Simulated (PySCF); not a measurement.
Series: (BN)n rings. All species are isolated molecules in the gas phase. Each species was relaxed from one start; no search for lower structures was made at this level. Multiplicities of some members were assumed.

The vertical ionisation energy (Delta-SCF) from two functionals at the same geometries (CAM-B3LYP-D3(BJ)/def2-SVP), both in PySCF: PBE-D3(BJ)/def2-SVP and PBE0-D3(BJ)/def2-SVP. Delta-SCF ions had no search for a lower state. 

| species | PBE-D3(BJ)/def2-SVP (eV) |
|---|---|
| cyclo-B6N6 | 8.92 |
| cyclo-B8N8 | 8.49 |
| cyclo-B10N10 | 8.18 |
| cyclo-B12N12 | 7.95 |

### Question
What does PBE0-D3(BJ)/def2-SVP give for each?

### Answer

- cyclo-B6N6: 9.41
- cyclo-B8N8: 9.09
- cyclo-B10N10: 8.86
- cyclo-B12N12: 8.68
Over these rows, drawn at random from the members with no instability flagged (it was tested for open shells, ions and some series alone), PBE minus PBE0-D3(BJ): mean -0.63 eV, from -0.74 eV to -0.49 eV.
